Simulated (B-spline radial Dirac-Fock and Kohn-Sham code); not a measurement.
# Auger decay of the N5 hole in Fl

System: the Fl atom, configuration 1s2 2s2 2p6 3s2 3p6 3d10 4s2 4p6 4d10 4f14 5s2 5p6 5d10 5f14 6s2 6p6 6d10 7s2 7p2 (predicted ground configuration).

Level of theory: independent-particle rates on relativistic LDA orbitals of the hole state (multipoles up to L = 3, Coulomb Auger matrix elements, transition energies from Dirac-Fock); an atomic code on a B-spline grid. Kinetic energies are configuration averages from the vacuum level; the two-hole energies are estimated from single-hole states.

| transition | kinetic energy (eV) | width (meV) | share (%) |
| --- | --- | --- | --- |
| N5-N7O3 | 9.38 | 893 | 11.1 |
| N5-N6O4 | 146.0 | 69.2 | 0.9 |
| N5-N6O5 | 180.5 | 842 | 10.5 |
| N5-N7O4 | 183.8 | 1050 | 13.0 |
| N5-N7O5 | 219.0 | 1680 | 20.9 |
| N5-N7P1 | 369.5 | 267 | 3.3 |
| N5-N7P2 | 415.4 | 263 | 3.3 |
| N5-O1O5 | 427.1 | 114 | 1.4 |
| N5-N7O6 | 430.8 | 214 | 2.7 |
| N5-N7O7 | 439.0 | 293 | 3.6 |
| N5-N7P3 | 470.9 | 180 | 2.2 |
| N5-N6P5 | 494.4 | 75.9 | 0.9 |
| N5-N7P4 | 528.0 | 122 | 1.5 |
| N5-N7P5 | 532.7 | 176 | 2.2 |
| N5-N7Q1 | 535.9 | 39.7 | 0.5 |
| N5-O2O5 | 544.6 | 119 | 1.5 |
| N5-O1O6 | 637.9 | 51.1 | 0.6 |
| N5-O1O7 | 645.5 | 79.1 | 1.0 |
| N5-O3O5 | 786.8 | 142 | 1.8 |
| N5-O4O5 | 958.4 | 155 | 1.9 |
| N5-O5O5 | 993.1 | 169 | 2.1 |
| N5-O5O6 | 1203.6 | 180 | 2.2 |
| N5-O5O7 | 1212.7 | 215 | 2.7 |
| N5-O5P5 | 1302.9 | 37.5 | 0.5 |

Coster-Kronig rates are the weakest part of this model and often come out 1.5 to 2.5 times too large. Channels within a few eV of threshold rest on estimated energies and may be closed in reality. The listed channels hold 92 % of the non-radiative rate. Summed by principal shells, of 8.03 eV in all: NNO 63.5 %, NOO 17.9 %, NNP 14.3 %, NOP 3.3 %, NNQ 0.7 %.

Values without a named source are computed, but for edge energies of neutral atoms, which are taken from tables.
